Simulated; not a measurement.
Reactions of CH8N2Si, SMILES `C[SiH](N)N`.

Calculated with an electronic-structure code (gas phase, PBE0-D4/def2-TZVP geometries, no zero-point term in ΔE). CBS: MP2 limit from def2 TZ/QZ plus the TZ coupled-cluster correction, frozen cores. This one scheme is used for every species. DFT in def2-TZVPP. No spin–orbit coupling; open shells (•) take unrestricted orbitals. def2 core potentials past Kr. For Mg, Se, Sn outer-core shells are correlated without core-valence functions, which leaves a few kJ/mol of doubt a bond. Scalar relativity is left out up to krypton. One conformer a species, not always the lowest.

```json
{"reaction": "`C[SiH](N)N` + `[OH]`• → `C[Si](N)N`• + H₂O", "ωB97X-V (eV)": "-1.01"}
{"reaction": "`C[SiH](N)N` + H₂Se → `C[SiH](N)[SeH]` + NH₃", "ωB97X-V (eV)": "-0.07"}
{"reaction": "`C[SiH](N)N` + `[NH2][Mg][SH]` → `C[S][Mg][NH2]` + `N[SiH2]N`", "ωB97X-V (eV)": "0.82"}
{"reaction": "`C[SiH](N)N` + `N[SiH3]` → `N[SiH](N)N[SiH3]` + CH₄", "ωB97X-V (eV)": "-0.87"}
{"reaction": "`C[SiH](N)N` + `[SiH3]`• → `C[Si](N)N`• + SiH₄", "ωB97X-V (eV)": "0.09"}
{"reaction": "`C[SiH](N)N` + `[CH3][SnH]([OH])[OH]` → `C[O][SnH]([CH3])[OH]` + `N[SiH2]N`", "ωB97X-V (eV)": "1.08"}
```

(1) Give the CCSD(T)/CBS values in the same order. (Estimate.)

Largest T1 diagnostic: 0.015, for `[SiH3]`•.

Answers

(1) The calculation gave: -1.16, -0.11, 0.83, -0.89, 0.11, 1.15 eV.

Wall times of runs on species here (2 to 14 atoms): PBE0-D4/def2-TZVPP single point (17 runs), 0.2 to 47 s each on 2 to 4 threads, plus one NVIDIA H100 GPU for one of the runs; PBE0-D4/def2-TZVP vibrational analysis (14 runs), 0.8 s to 2.2 min each on 2 to 4 threads. They ran on various AMD EPYC and Arm Neoverse processors (where recorded). Some hosts and some GPUs were shared, so the times are rough. The program was a development build.
